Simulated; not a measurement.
The cluster ReC₆⁻. The state is a singlet with charge -1. Geometry B3LYP-D4/def2-SVPD, basis def2-TZVPD.

```xyz
7

Re   -1.2231    0.8408    0.6623
C    -0.7806   -0.9525    0.8662
C     0.5619   -0.0614   -1.4949
C    -0.4308    0.7873   -1.1271
C     0.8389   -0.2102   -0.0625
C     0.6426    1.1206    0.6995
C     0.3912   -1.5245    0.4565
```

```csv
run,HOMO (eV),LUMO (eV)
A,-0.52,0.47
B,-1.37,1.28
C,-0.72,0.20
D,-1.48,1.34
E,-0.63,0.59
```

In the def2 sets Re takes a core potential; there is no spin–orbit coupling. No other spin state of charge -1 was run. Another isomer (singlet) lies 3.19 eV lower at PBE0-D4/def2-TZVPD; other spin states weren't run for this one.

**Question.** The runs used LDA (SPW92), PBE, PBE0, r2SCAN, r2SCAN0. Estimate which is which.

**Answer.** A PBE (0 % exact exchange); B PBE0 (25 % exact exchange); C LDA (SPW92) (0 % exact exchange); D r2SCAN0 (25 % exact exchange); E r2SCAN (0 % exact exchange). Exact exchange lowers occupied and raises empty levels; among semilocal functionals meta-GGAs tend to open the gap a little, and such runs are hard to tell apart. The gap grows from 0.92 eV (LDA (SPW92)) to 2.82 eV (r2SCAN0). The restricted singlet is unstable towards broken spin symmetry in Hartree–Fock (as tested in another run); at PBE-D4/def2-TZVPD, PBE0-D4/def2-TZVPD, LDA (SPW92)/def2-TZVPD, r2SCAN0-D4/def2-TZVPD and others this wasn't settled.

Time and hardware: 5 timed runs behind this (inputs of 7 atoms) took 3.1 to 14 s of wall time each (median 8.5 s), on 4 threads of Arm Neoverse N1. For example: PBE-D4/def2-TZVPD single point, 7 s; PBE0-D4/def2-TZVPD single point, 8.5 s; r2SCAN0-D4/def2-TZVPD single point, 14 s. The times give a sense of scale, and aren't a controlled comparison. The hosts were shared, so the times are rough. The program was a development build.
